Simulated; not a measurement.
These are the eigenvalues of the occupied orbitals of an atom or ion with whole-number occupations (hartree). Calculated with a radial shooting solver on a logarithmic mesh with Libxc functionals: non-relativistic Kohn-Sham, PBE, spin-unpolarised, spherical densities, point nucleus.

orbital  eigenvalue
1s        -3691.563
2s        -640.0728
2p        -619.2405
3s        -161.1833
3p        -151.0002
3d        -131.9792
4s        -40.57786
4p        -35.88226
4d        -27.13127
4f        -15.01714
5s         -8.83492
5p         -7.02399
5d         -3.86646
6s         -1.32082
6p         -0.81870
5f         -0.36127
6d         -0.13828
7s         -0.12621

Which element is it, and in what charge state? The configuration may be excited.

Answer. Z = 92, uranium, charge 0: U in [Rn] 5f3 6d1 7s2. The list shows which subshells hold electrons but not how many an open one holds; the 1s level, -3691.6 hartree, gives Z - s = 85.9 by -(Z - s)^2/2, which with screening narrows Z to a few neighbours, and the depths of the outer levels then fix element, charge and occupations together.

Cost: the run behind this needed 0.19 s of wall time on one thread (processor not recorded).
